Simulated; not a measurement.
The same path of ClGeH$_{3}$ (5 atoms, charge 0, multiplicity 1) was run 3 times with different band settings. Lost on the way: Ge1–H2, Ge1–H3. Made: H2–H3.

Computed with RKS revPBE-D4/def2-SVP.

Relaxed end points:

```xyz
5
Properties=species:S:1:pos:R:3
Ge 0.268 0.019 0.189
H 0.241 -0.037 1.737
H 1.718 -0.037 -0.352
H -0.487 1.262 -0.344
Cl -0.779 -1.754 -0.551
```

```xyz
5
Properties=species:S:1:pos:R:3
Ge 0.125 0.093 -0.969
H 1.026 0.200 1.315
H 1.622 -0.091 0.909
H -0.758 1.016 0.036
Cl -1.054 -1.765 -0.612
```

Common settings: spring 5.0 eV/Å²; start path through a guess of the saddle point; force threshold 0.03 eV/Å; iteration limit 60; end points relaxed.

| run | movable images | climbing image | optimiser | largest step |
| --- | --- | --- | --- | --- |
| 1 | 5 | yes | quadratic models (default) | default |
| 2 | 5 | yes | fire | 0.5 Å |
| 3 | 4 | no | quadratic models (default) | default |

(1) What does each run give, and how far can it be trusted?

## Answers

(1) Run 1: converged after 10 iterations, highest image 2.214 eV above the first end. A vibrational analysis at the climbing image gives one clearly imaginary mode, 1066i cm⁻¹: a first-order saddle point.
Run 2: converged after 38 iterations, highest image 2.215 eV above the first end. Another band between the same ends (5 images) ends at a top of the same energy, where a vibrational analysis finds 1 clearly imaginary mode.
Run 3: converged after 7 iterations, highest image 2.117 eV above the first end. Neighbouring images differ by up to 1.3 eV, so the band resolves the path poorly. No image climbed, so the highest image needn't sit at the top of the path.
The orbitals stay closed-shell, which can raise the energy where a bond breaks towards radicals; this wasn't checked here.

Wall-clock times: revPBE-D4/def2-SVP relaxation (2 runs, 5 atoms), 6.1 to 7.3 s each; revPBE-D4/def2-SVP vibrational analysis, 24 s; revPBE-D4/def2-SVP path search (3 runs, 5 atoms), 40 s to 3.7 min each. They ran on one thread of Arm Neoverse V1. Launch command: `dft run input.yaml --threads 1 --pin off --max-ram 2048MiB --backend cpu --events-out ev --progress --plain --runs-dir out`. Each time covers all that its run computed. The hosts were shared, and the program was a development build.
